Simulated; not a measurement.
Task: Isoelectronic series with 19 electrons, all held in the configuration [Ar] 4s1, which need not be the ground one along the series. All-electron calculation, Dirac Kohn-Sham, PBE, spin-unpolarised, spherical densities, point nucleus. Program: a radial shooting solver on a logarithmic mesh with Libxc functionals. Total energies (hartree) and mean radii <r> (bohr):

ion,E (hartree),4s1/2,3p3/2,3p1/2
K,-602.08996,5.007,1.438,1.429
Co8+,-1369.46696,1.566,0.7194,0.7132
Br16+,-2468.40075,1.000,0.4874,0.4808
Tc24+,-3909.30805,0.7375,0.3690,0.3616
Sb32+,-5707.18801,0.5826,0.2967,0.2883
Pr40+,-7882.2590,0.4796,0.2477,0.2382
Ho48+,-10461.4164,0.4056,0.2122,0.2015
Re56+,-13480.5687,0.3494,0.1853,0.1732
Bi64+,-16988.4179,0.3050,0.1641,0.1506
Pa72+,-21052.8830,0.2687,0.1469,0.1318
Es80+,-25772.8043,0.2381,0.1327,0.1158
Bh88+,-31301.4625,0.2116,0.1208,0.1017

Estimate the row of Mc96+.

Result: E (hartree) -37901.0186; 4s1/2 0.1879; 3p3/2 0.1106; 3p1/2 0.08895.

Cost: 13 timed runs behind this took 0.1 to 0.12 s of wall time each (median 0.11 s), on one thread (processor not recorded).
